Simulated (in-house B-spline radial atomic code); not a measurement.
**Ionising Ac VIII (Ac7+) with different functionals**

Computed with a radial B-spline atomic code at the basis-set limit: four-component Dirac-Coulomb Hamiltonian, Fermi nucleus of rms radius 5.66974 fm, spin-restricted, spherical fractional occupations for the functionals, and exact exchange of hybrids averaged over the configuration. The ionisation energy is the difference of two self-consistent energies, [Xe] 4f14 5d10 6s2 6p2 → [Xe] 4f14 5d10 6s2 6p1, without Breit or QED terms; ε is the level of the shell that loses the electron (mean over j). The electron is taken from both j subshells in proportion to 2j + 1, so the result is a j average, not the step between ground levels.

```csv
method,rung,ΔSCF (eV),-ε(6p) (eV)
B97-1,global hybrid,95.68,90.71
BHandHLYP,global hybrid,?,?
PBE0,global hybrid,95.76,91.07
HSE06,range-separated hybrid,?,?
```

Q: What does HSE06 give?

A: ΔSCF 95.78 eV, and -ε(6p) = 90.65 eV.

Q: What does BHandHLYP give?

A: ΔSCF 95.80 eV, and -ε(6p) = 92.71 eV.

Q: Among the functionals, which spreads more, the ΔSCF values or the orbital energies?

A: The orbital energies: ΔSCF values span about 0.12 eV and the orbital energies 2.07 eV; here energy differences depend much less on the functional than eigenvalues do.

Q: How do they compare with the NIST value?

A: NIST lists 99 eV ± 2.1 (tabulated theory, ground level to ground level). Errors run from -3.22 to -3.10 eV; all lie within about twice that uncertainty, so the table can't rank the methods.

Run times: 4 timed runs behind this took 4.5 to 11 s of wall time each, on one thread (processor not recorded).
